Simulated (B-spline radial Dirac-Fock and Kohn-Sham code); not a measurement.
## Binding energies of U⁶⁺

System: the U⁶⁺ ion, 1s2 2s2 2p6 3s2 3p6 3d10 4s2 4p6 4d10 4f14 5s2 5p6 5d10 6s2 6p6; nuclear rms radius 5.8571 fm (A = 238).

Method: relaxed Dirac-Fock hole states (ΔSCF) with Breit and QED corrections and a finite nucleus. Computed with an atomic code on a B-spline grid. Correlation and solid-state effects are left out. Energies are counted from the vacuum level.

All terms are in eV, carry their sign (relaxation lowers the binding energy) and add up to the binding energy; ⟨r⟩ is the mean radius of the orbital in the initial state.

```tsv
subshell	−ε (Koopmans)	relaxation	Gaunt	retardation	QED	binding energy	⟨r⟩ (bohr)
1s	116514.8	-101.48	-531.19	51.34	-256.08	115677.4	0.014
2s	22012.0	-59.38	-64.42	4.99	-42.32	21850.9	0.057
2p1/2	21201.9	-65.24	-108.79	10.42	-3.27	21035.0	0.046
2p3/2	17370.7	-59.14	-68.97	16.41	-5.48	17253.5	0.056
3s	5699.0	-32.11	-12.62	0.96	-9.94	5645.3	0.147
3p1/2	5331.4	-33.72	-21.43	1.67	-1.05	5276.9	0.138
3p3/2	4439.6	-30.38	-13.08	3.29	-1.45	4398.0	0.157
3d3/2	3859.7	-34.10	-9.49	0.91	0.72	3817.7	0.135
3d5/2	3680.1	-33.00	-6.61	1.00	0.27	3641.8	0.141
4s	1554.8	-13.30	-2.80	0.21	-2.62	1536.3	0.320
4p1/2	1388.0	-13.45	-4.92	0.36	-0.20	1369.8	0.318
4p3/2	1152.5	-11.75	-2.66	0.77	-0.31	1138.5	0.353
4d3/2	885.5	-12.03	-1.46	0.11	0.23	872.4	0.350
4d5/2	841.9	-11.52	-0.77	0.13	0.12	829.8	0.361
4f5/2	490.0	-12.32	0.20	-0.11	0.21	478.0	0.351
4f7/2	478.8	-12.05	0.51	-0.11	0.17	467.3	0.357
5s	418.3	-4.11	-0.54	0.03	-0.63	413.1	0.669
5p1/2	350.7	-3.92	-0.98	0.05	-0.01	345.9	0.696
5p3/2	294.7	-3.28	-0.45	0.16	-0.04	291.1	0.769
5d3/2	191.2	-2.83	-0.11	-0.01	0.07	188.3	0.856
5d5/2	182.5	-2.66	0.02	0.00	0.05	179.9	0.882
6s	125.2	-0.62	-0.10	0.00	-0.14	124.3	1.415
6p1/2	101.2	-0.59	-0.19	0.01	0.00	100.4	1.525
6p3/2	88.94	-0.44	-0.08	0.03	0.00	88.45	1.681
```

For the deepest level, K (1s), the Breit terms make up -0.415 % of the binding energy, QED -0.221 % and orbital relaxation -0.088 %.

Spin-orbit splittings: 2p 3781.5 eV, 3p 878.9 eV, 3d 175.9 eV, 4p 231.3 eV, 4d 42.53 eV, 4f 10.68 eV, 5p 54.76 eV, 5d 8.37 eV.

Going to the tabulated ground configuration of the next ion removes an electron from P3 (6p3/2), computed at 88.45 eV. NIST lists 89 ± 2 eV as the ionisation energy of this species (theoretical), +0.55 eV from the computed value, within the stated uncertainty.
